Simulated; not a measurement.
Neutral americium, 95 electrons, occupied as [Rn] 5f7 7s1 6f1 (not the ground configuration). All-electron calculation, scalar-relativistic Kohn-Sham, exchange-only LDA, spin-unpolarised, spherical densities, point nucleus. Program: a radial shooting solver on a logarithmic mesh with Libxc functionals.

Unscreened Slater integrals over Kohn-Sham orbitals (eV). Empty in this configuration: 6d.

| integral | value |
|---|---|
| F0(6f,6f) | 1.2444 |
| F2(6f,6f) | 0.68459 |
| F4(6f,6f) | 0.45474 |
| F6(6f,6f) | 0.33549 |
| F0(6f,5f) | 1.5723 |
| F2(6f,5f) | 0.022126 |
| F4(6f,5f) | 0.0027815 |
| F6(6f,5f) | 0.0013593 |
| G0(6f,5f) | 0.0023798 |
| G2(6f,5f) | 0.0020392 |
| G4(6f,5f) | 0.0014324 |
| G6(6f,5f) | 0.0010723 |
| F0(6f,7s) | 1.5691 |
| G3(6f,7s) | 0.013731 |
| F0(6f,6p) | 1.5716 |
| F2(6f,6p) | 0.030934 |
| G2(6f,6p) | 0.00070458 |
| G4(6f,6p) | 0.00061972 |
| F0(6f,6d) | 1.5697 |
| F2(6f,6d) | 0.098976 |
| F4(6f,6d) | 0.021199 |
| G1(6f,6d) | 0.015443 |
| G3(6f,6d) | 0.0093739 |
| G5(6f,6d) | 0.0065418 |
| F0(5f,5f) | 18.555 |
| F2(5f,5f) | 8.9400 |
| F4(5f,5f) | 5.7523 |
| F6(5f,5f) | 4.1938 |
| F0(5f,7s) | 8.2006 |
| G3(5f,7s) | 0.57962 |
| F0(5f,6p) | 15.475 |
| F2(5f,6p) | 6.9506 |
| G2(5f,6p) | 4.9204 |
| G4(5f,6p) | 3.5479 |
| F0(5f,6d) | 9.9371 |
| F2(5f,6d) | 3.0273 |
| F4(5f,6d) | 1.5858 |
| G1(5f,6d) | 1.9893 |
| G3(5f,6d) | 1.3816 |
| G5(5f,6d) | 1.0105 |
| F0(7s,7s) | 6.5253 |
| F0(7s,6p) | 8.0047 |
| G1(7s,6p) | 0.82513 |
| F0(7s,6d) | 7.0096 |
| G2(7s,6d) | 2.9589 |
| F0(6p,6p) | 14.045 |
| F2(6p,6p) | 7.6381 |
| F0(6p,6d) | 9.6300 |
| F2(6p,6d) | 4.0988 |
| G1(6p,6d) | 4.1881 |
| G3(6p,6d) | 2.5910 |
| F0(6d,6d) | 7.8368 |
| F2(6d,6d) | 3.9847 |
| F4(6d,6d) | 2.5870 |

Derived for the open shells (J is the average intra-shell exchange parameter used in DFT+U). 5f: F4/F2 = 0.643, F6/F2 = 0.469, J = (286 F2 + 195 F4 + 250 F6)/6435 = 0.7346 eV. 6f: F4/F2 = 0.664, F6/F2 = 0.490, J = (286 F2 + 195 F4 + 250 F6)/6435 = 0.05724 eV.

Time and hardware: the run behind this needed 0.3 s of wall time on one thread (processor not recorded).
